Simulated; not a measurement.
All-electron atom: Cm3+ in [Rn] 5f7.

Method: scalar-relativistic Kohn-Sham, BP86, spin-polarised, spherical densities, finite nucleus; open shells are filled with parallel spins first; Fermi nuclear charge, rms radius 5.8153 fm; computed with a radial shooting solver on a logarithmic mesh with Libxc functionals.

Energy parts (Ry):
part                        energy
total                  -62402.0604
kinetic                 74669.9682
electron-nucleus      -158947.1304
Hartree                 22899.6350
exchange-correlation    -1024.5332

Orbitals (lengths in bohr, moments of r in powers of bohr):
orbital  occ.  eigenvalue (Ry)      <r>
1s up       1        -9462.124  0.01280
1s down     1        -9462.124  0.01280
2s up       1        -1800.387  0.05371
2s down     1        -1800.386  0.05371
2p up       3        -1473.783  0.05064
2p down     3        -1473.781  0.05064
3s up       1        -462.3585   0.1387
3s down     1        -462.2975   0.1387
3p up       3        -372.5717   0.1439
3p down     3        -372.5076   0.1439
3d up       5        -299.4666   0.1312
3d down     5        -299.4163   0.1312
4s up       1        -122.2251   0.2989
4s down     1        -122.1861   0.2989
4p up       3        -92.92912   0.3237
4p down     3        -92.89681   0.3237
4d up       5        -65.13194   0.3351
4d down     5        -65.09609   0.3351
4f up       7        -36.33306   0.3275
4f down     7        -36.27529   0.3274
5s up       1        -29.27428   0.6141
5s down     1        -29.08319   0.6125
5p up       3        -20.04437   0.6934
5p down     3        -19.79563   0.6911
5d up       5        -10.77277   0.8058
5d down     5        -10.47436   0.8033
5f up       7         -2.37394    1.187
5f down     0         -2.07899    1.223
6s up       1         -5.98749    1.336
6s down     1         -5.71013    1.350
6p up       3         -3.73665    1.639
6p down     3         -3.53228    1.670

The highest occupied level is 5f up at -32.299 eV. Spin moment in Bohr magnetons: 7. Summed over all electrons, <r^2> = 50.08 bohr^2, which gives a Langevin (diamagnetic) susceptibility term of -39.7 x 10^-6 cm^3/mol. The spin density at the nucleus is -21.88 e/bohr^3 (1s 0.07, 2s -3.13, 3s -23.49, 4s 22.50, 5s -89.76, 6s 71.94). The density falls to 0.001 e/bohr^3 at r = 3.42 bohr. The electron density at the nucleus is 9.655e+06 e/bohr^3 (large components only). For comparison, the ionisation energy in NIST's Atomic Spectra Database is 37.7 eV (semi-empirical). In exact Kohn-Sham theory the highest level is minus the ionisation energy, but local and semilocal functionals leave it too shallow, through self-interaction and a potential that decays too fast; potentials with the right tail come closer.

Beside tabulated values, note that scalar-relativistic runs lack spin-orbit coupling.

Cost: the run behind this needed 0.67 s of wall time on one thread (processor not recorded).
